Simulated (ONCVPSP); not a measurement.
**Before and after: ONCV potential for Pa (Z = 91)**

protactinium, optimised norm-conserving Vanderbilt (ONCV), made with ONCVPSP 4.0.1 (LDA (Perdew-Zunger), scalar-relativistic). Core [Xe] 4f14 5d10 6s2, reference 5f2 6p6 6d1 7s1.75 7p0.25. Waves: 7s: rc 3.20 bohr, ncon 5, nbas 8, qcut 1.6 1/bohr, 1 projector; 6p+7p: rc 2.50 bohr, ncon 4, nbas 9, qcut 6 1/bohr, 2 projectors; 6d: rc 4.00 bohr, ncon 3, nbas 7, qcut 3.1 1/bohr, 2 projectors, debl 0.9 Ha; 5f: rc 1.30 bohr, ncon 4, nbas 8, qcut 7.9 1/bohr, 2 projectors, debl 3.7 Ha. Local part: polynomial inside 1.15 bohr (lpopt 3, dvloc0 0 Ha). Core correction: none.

Change: f: rc 1.62.

Cutoffs: the cutoffs (Ha) at which the residual kinetic energy of the hardest occupied pseudo-wave falls to 1 and 0.1 mHa per electron; they do not see the model core or the augmentation charge, which bear on the density cutoff. Errors are all-electron minus pseudo energies relative to the spin-unpolarised reference configuration.

Problem. How do hardness, ghosts and transferability respond?

Solution. The potential gets softer (141 Ha and 165 Ha → 38 Ha and 97 Ha); both files keep a bound ghost (d, s); the errors of the 3 common tests hardly move. A larger radius leaves more room for a smooth pseudo-wave, so fewer plane waves are needed.

```csv
quantity,base,changed
"cutoff, loose",141 Ha,38 Ha
"cutoff, tight",165 Ha,97 Ha
loose cutoff by channel,"s 7.9 Ha, p 11 Ha, d 3.5 Ha, f 141 Ha","s 7.9 Ha, p 11 Ha, d 3.5 Ha, f 38 Ha"
bound ghosts,"s, d","s, d"
GHOST(+) flags under 300 eV,p at 3.9 eV,p at 3.9 eV
tests with a reliable result,3 of 4,3 of 4
"error for 5f2 6p6 6d1 7s2 7p0, meV [ΔE -0.78 eV]",+0.2,+0.3
"error for 5f2 6p6 6d1 7s1 7p0, meV [ΔE 6.03 eV]",-3.6,-3.6
"error for 5f2 6p6 6d1 7s0 7p0, meV [ΔE 18.15 eV]",-20,-19
s: phases at 3.26 bohr within 0.05 rad from the reference energy up to (Ha; the scan ends near 5),0.6,0.6
p: phases at 2.53 bohr within 0.05 rad from the reference energy up to (Ha; the scan ends near 5),to the end of the scan,to the end of the scan
d: phases at 4.06 bohr within 0.05 rad from the reference energy up to (Ha; the scan ends near 5),2.1,2.1
```

 A true bound ghost makes a file unfit for plane-wave use even where its test errors are small: the radial tests pick states by their node count and pass the ghost by.

Run times: of two timed runs behind this, the shorter took 6.2 s of wall time and the longer 8.8 s, on one thread (processor not recorded).
